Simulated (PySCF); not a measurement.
I2Pb, singlet, at a GFN2-xTB geometry (such geometries of metal compounds can be far from the true shape) (core potentials on I, Pb). Base run: B3LYP/def2-SVP (PySCF).

Here is a job for PySCF.
```python
from pyscf import gto, scf, dft

mol = gto.M(
    atom='''
Pb   -0.008529   -0.007214    0.962796
I     1.060678   -1.863893   -0.749473
I    -1.047483    1.875053   -0.740135
''',
    basis='def2-svp',
    ecp={'I': 'def2-svp', 'Pb': 'def2-svp'},
    charge=0,
    spin=0,
    verbose=4,
)

mf = dft.RKS(mol)
mf.xc = 'b3lyp'
mf.kernel()
```

The base run was repeated with changes; each row names its change, and settings that it needs were set with it.

```tsv
change	ΔE vs base (kcal/mol)	<S^2>	SCF cycles	dipole (D)
base	0.000	0.000	12	3.21
charge = 1; multiplicity = 4	279.8	3.756	20	-
charge = -1; multiplicity = 2; reference = restricted open-shell	-31.89	0.750	11	-
charge = 0; multiplicity = 5	170.5	6.005	19	2.13
reference = unrestricted	0.000	0.000	12	3.21
charge = 0; multiplicity = 3	60.08	2.005	14	1.06
charge = -1; multiplicity = 2	-32.18	0.752	12	-
charge = 1; multiplicity = 2	206.4	0.757	14	-
charge = 2; multiplicity = 1	559.0	0.000	17	-
```

Open shells are given as the SCF converged; they aren't shown to be the lowest states, and a large step between rows can be another state.

All states are at the same geometry, so the differences are vertical. Another spin state of an ion may lie lower. Anions depend strongly on diffuse functions, and one that lies above the neutral species isn't bound at this level. A row whose <S^2> is well above S(S+1) is a mixture of spin states.
